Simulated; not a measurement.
`C#C[BH][ZnH]` + PH₃ → `C#CBP` + `[ZnH2]` at 600 K and 1 bar (cleavage of the B–Zn bond).

Program: an electronic-structure code. Geometries: PBE0-D4/def2-TZVP. ΔE: electronic, gas phase. CBS: MP2 limit from def2 TZ/QZ plus the TZ coupled-cluster correction, frozen cores. This one scheme is used for every species. Scalar relativity is left out up to krypton. One conformer a species, not always the lowest.

| species | CCSD(T)/CBS energy (Eh) | H − E (kJ/mol) | S (J/(mol·K)) |
| --- | --- | --- | --- |
| `C#C[BH][ZnH]` | -1880.97729 | 144.8 | 386.6 |
| PH₃ | -342.72256 | 86.3 | 240.2 |
| `C#CBP` | -444.17035 | 178.7 | 380.0 |
| `[ZnH2]` | -1779.54550 | 52.6 | 230.0 |

H − E and S are ideal-gas, rigid-rotor, harmonic terms from PBE0-D4/def2-TZVP, for one conformer and one mirror image of each species. 1 Eh = 2625.50 kJ/mol, R = 8.31446 J/(mol·K).

Q: By hand: ΔE, ΔH, ΔS and ΔG.

A: ΔE = (-444.17035) + (-1779.54550) − (-1880.97729) − (-342.72256) = -0.01600 Eh = -42.0 kJ/mol. Δ(H − E) = 178.7 + 52.6 − 144.8 − 86.3 = 0.2, so ΔH = -41.8 kJ/mol. ΔS = 380.0 + 230.0 − 386.6 − 240.2 = -16.8 J/(mol·K). ΔG = -41.8 − 600 × (-16.8)/1000 = -31.7 kJ/mol.

Q: By hand: the equilibrium constant, and the temperature at which ΔG would vanish if ΔH and ΔS stayed fixed.

A: log₁₀ K = −ΔG/(RT ln 10) = 2.8. ΔG = 0 at ΔH/ΔS = 2488 K, though so small a ΔS makes that figure unsure.

ΔH outweighs TΔS. A doubt of 5 kJ/mol in ΔE shifts log₁₀ K by 0.4 here. Other conformers and mirror images would add mixing entropy, several J/(mol·K) or more a flexible species. These are equilibria of isolated gas molecules and say nothing of rates. Largest T1 diagnostic: 0.017 (customary marks: 0.02 for closed shells, 0.045 for open ones).

Wall-clock times of runs on species here (3 to 8 atoms): PBE0-D4/def2-TZVP relaxation (4 runs), 2.5 to 38 s each; PBE0-D4/def2-TZVP vibrational analysis (4 runs), 8.5 s to 1.8 min each. They ran on 2 threads of Arm Neoverse V1 or Arm Neoverse V2 (where recorded). Some hosts were shared, and the program was a development build.
